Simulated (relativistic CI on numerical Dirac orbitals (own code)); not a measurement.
## Slater and spin-orbit integrals, Lv104+

Method of calculation: Dirac-Coulomb-Breit CI, KLI orbitals optimised for each configuration, a model potential for QED, unscaled Slater integrals (own radial code, finite nucleus).

Slater integrals F^k, G^k are unscaled and averaged over j, outside the closed core [Ne]; ζ comes from projecting the Hamiltonian with its Breit term on Σ l·s of the shell.

- 3s 3p: G^1(3s,3p) = 1.208e+06, ζ(3p) = 2.0212e+07 cm⁻¹; <r>(3s) = 0.09434, <r^2>(3s) = 0.01035, <r>(3p) = 0.1, <r^2>(3p) = 0.01183 (bohr units).
- 3p2: F^2(3p,3p) = 921420, ζ(3p) = 2.022e+07 cm⁻¹; <r>(3p) = 0.1, <r^2>(3p) = 0.01184 (bohr units).
- 3s 3d: G^2(3s,3d) = 878970, ζ(3d) = 2.0961e+06 cm⁻¹; <r>(3s) = 0.09434, <r^2>(3s) = 0.01035, <r>(3d) = 0.09315, <r^2>(3d) = 0.01002 (bohr units).

Averages of the first 10 configurations, taken without configuration mixing, which lowers the lowest level and can move excited configurations by several eV; other configurations of the list can lie among them:

| Configuration | Parity | States | Average energy above the lowest level (eV) |
| --- | --- | --- | --- |
| 3s2 | even | 1 | 5.8 |
| 3s 3p | odd | 12 | 2795.5 |
| 3p2 | even | 15 | 5629.1 |
| 3s 3d | even | 20 | 4797.8 |
| 3d2 | even | 45 | 9612.7 |
| 3p 3d | odd | 60 | 7612.9 |
| 3p 4s | odd | 12 | 13313.3 |
| 3s 4s | even | 4 | 10486.8 |
| 3d 4s | even | 20 | 15297.5 |
| 3s 4p | odd | 12 | 11628.6 |

Cost: the run behind this took 1.2 s of wall time on one thread (processor not recorded).
